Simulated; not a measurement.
Ionisation ladder of seaborgium, from Sg II to Sg XIII. Each ion is in the ground configuration listed by NIST, and IE = E(next ion) - E(this ion). Method: Dirac Kohn-Sham, PBE, spin-unpolarised, spherical densities, finite nucleus; open shells fill j = l - 1/2 first; Fermi nuclear charge, rms radius 5.97 fm (estimated from 0.836 A^(1/3) + 0.57 fm); computed with a radial shooting solver on a logarithmic mesh with Libxc functionals.

species      configuration  E (hartree)  IE, Delta-SCF (eV)  -e(HOMO) (eV)   HOMO  <r> HOMO (bohr)  IE, NIST (eV)       kind  error (eV)
Sg II    [Rn] 5f14 6d3 7s2  -40745.4005              17.651         12.394  6d3/2             2.10           17.1  semi-emp.      +0.551
Sg III   [Rn] 5f14 6d3 7s1  -40744.7519              25.432         20.749  6d3/2             2.01           25.8  semi-emp.      -0.368
Sg IV        [Rn] 5f14 6d3  -40743.8173              35.337         29.757  6d3/2             1.93           35.5  semi-emp.      -0.163
Sg V         [Rn] 5f14 6d2  -40742.5186              47.034         41.058  6d3/2             1.84           47.2  semi-emp.      -0.166
Sg VI        [Rn] 5f14 6d1  -40740.7901              59.437         53.128  6d3/2             1.77           59.3  semi-emp.      +0.137
Sg VII           [Rn] 5f14  -40738.6059              107.33         96.574  5f7/2            0.862            109     theory        -1.7
Sg VIII          [Rn] 5f13  -40734.6615              129.49         118.25  5f7/2            0.844            122     theory        +7.5
Sg IX            [Rn] 5f12  -40729.9027              152.57         137.54  6p3/2             1.31            152     theory        +0.6
Sg X             [Rn] 5f11  -40724.2958              176.50         156.56  6p3/2             1.28            170     theory        +6.5
Sg XI            [Rn] 5f10  -40717.8095              201.24         176.16  6p3/2             1.25            200     theory        +1.2
Sg XII            [Rn] 5f9  -40710.4142              226.73         196.33  6p3/2             1.23            224     theory        +2.7
Sg XIII           [Rn] 5f8  -40702.0819              252.96         217.03  6p3/2             1.20            251     theory        +2.0

Reference values: NIST Atomic Spectra Database (exp. = measured, semi-emp. = semi-empirical, theory = theoretical value adopted there). The ionisation energy per charge of the ion left behind rises most, in proportion, at Sg VII ([Rn] 5f14), from 9.906 to 15.333 eV. Against the entries that are not theoretical the mean signed error is +0.2 % and the largest +3.2 %. Spin polarisation and multiplet splitting are left out, so open shells lie too high by an amount that depends on their filling.

Beside tabulated values, note that spin-unpolarised runs miss the spin-polarisation part of the exchange energy of open shells.

Run times: 13 timed runs behind this needed 0.2 to 3.8 s of wall time each (median 0.22 s), on one thread (processor not recorded).
